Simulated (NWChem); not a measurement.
System: GaH5O2; SMILES of its parts O.[OH][GaH2]

```xyz
8

Ga     0.2742     0.5041    -0.0001
H      0.7511     1.0466    -1.4008
H      0.8250     0.8213     1.4424
O     -1.5078    -0.1068     0.0678
H     -2.0280     0.1126    -0.7261
O      0.4763    -1.6513    -0.0775
H     -0.5325    -1.5323    -0.0289
H      0.7347    -2.0104     0.7939
```
Atoms are numbered in this order, from 1.

Program: NWChem. Pople sets run with spherical d functions. The geometry was optimised at PBE-D3(BJ)/def2-SVP. LC-ωPBE (HJS hole) with 6-31G*; x = 1 − exp(−ω/0.25 bohr⁻¹) is a scale chosen for this fit.

```
row           x  −ε(HOMO) (eV)
--------  -----  -------------
ω = 0.05  0.181           7.04
ω = 0.20  0.551           9.01
ω = 0.30  0.699           9.95
ω = 0.40  0.798          10.66
ω = 0.50  0.865       withheld
```

Q: Fit a straight line of the last column on the one before it, predict the withheld value, and compare with the run.

A: 
1. Means of the 4 shown rows: x = 0.5573, y = 9.165. Slope Σ(x − x̄)(y − ȳ)/Σ(x − x̄)² = 1.272/0.2197 = 5.789; intercept 5.939.
2. The shown rows scatter about the line by 0.084 (root mean square); the largest residual is -0.12, at ω = 0.20.
3. At x = 0.865 (ω = 0.50; beyond the shown range) the line gives 10.95.
4. The run gives 11.16, +0.21 from the line, 2.5 times the scatter.
